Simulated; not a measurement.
`C#C[SiH](F)F` + `O[SiH2]F` → `F[SiH2]O[SiH](F)F` + `C#C`  (ligand exchange at the Si–C bond)

Isolated molecules relaxed with PBE0-D4/def2-TZVP; ΔE leaves out vibrations. CBS: MP2 limit from def2 TZ/QZ plus the TZ coupled-cluster correction, frozen cores. This one scheme is used for every species. DFT in def2-TZVPP. B3LYP here is the variant with VWN-RPA as its local correlation; programs differ in this. Each species was taken in one conformer, which may not be the lowest.

`C#C[SiH](F)F`:

```xyz
7

C     1.680    0.531   -0.884
C     0.661    0.200   -0.333
Si   -0.908   -0.262    0.437
F    -0.980   -1.837    0.562
F    -0.962    0.336    1.901
H     2.586    0.820   -1.367
H    -2.077    0.212   -0.315
```

`O[SiH2]F`:

```xyz
6

O     1.093   -0.652   -0.016
Si   -0.375    0.050   -0.110
F    -0.263    1.531   -0.693
H     1.711   -0.353    0.652
H    -1.162   -0.760   -1.058
H    -1.004    0.183    1.225
```

`F[SiH2]O[SiH](F)F`:

```xyz
9

F    -0.379   -0.147    2.498
Si    0.756   -0.194    1.385
O     0.134    0.371   -0.008
Si   -0.708    0.274   -1.371
F    -1.276   -1.191   -1.546
F     0.262    0.546   -2.587
H     1.846    0.705    1.805
H     1.173   -1.601    1.223
H    -1.809    1.237   -1.398
```

`C#C`:

Cartesian coordinates in Å:
```
C 0.316 0.065 -0.504
C -0.316 -0.065 0.504
H 0.879 0.180 -1.401
H -0.879 -0.180 1.401
```

Task: Is it downhill or uphill in electronic energy at CCSD(T)/CBS, and by how much? (An estimate is asked.)

Result: Computed: Downhill: ΔE = -97.4 kJ/mol.

Task: What do these levels give: revPBE-D4, ωB97M-V, B3LYP, MP2/def2-TZVPP, CCSD/def2-TZVPP, HF/CBS(def2)? (Estimate.)

Result: The calculation gave: revPBE-D4 -80.6, ωB97M-V -96.4, B3LYP -94.1, MP2/def2-TZVPP -94.2, CCSD/def2-TZVPP -99.8, HF/CBS(def2) -115.7 kJ/mol.

Largest T1 diagnostic among the species: 0.013.

In def2-TZVPP, CCSD(T) changes the Hartree–Fock value by +16.4 kJ/mol (the triples alone add +3.4 kJ/mol) and MP2 changes it by +18.5 kJ/mol. From PBE to PBE0 (25 % exact exchange), in def2-TZVPP and without D4, ΔE moves by −7.8 kJ/mol.

Wall times of runs on species here (4 to 9 atoms): revPBE-D4/def2-TZVPP single point (4 runs), 0.3 to 2.1 s each; PBE-D4/def2-TZVPP single point (4 runs), 0.4 to 2.5 s each; B97M-V/def2-TZVPP single point (4 runs), 0.85 to 9 s each; wB97M-V/def2-TZVPP single point (4 runs), 1.1 to 12 s each; CCSD(T)/def2-TZVPP single point (4 runs), 1.1 s to 3.8 min each; PBE0-D4/def2-TZVP vibrational analysis (4 runs), 6 s to 2.3 min each. They ran on 2 to 4 threads of Arm Neoverse V1 (where recorded). Some hosts were shared, so the times are rough. The program was a development build.
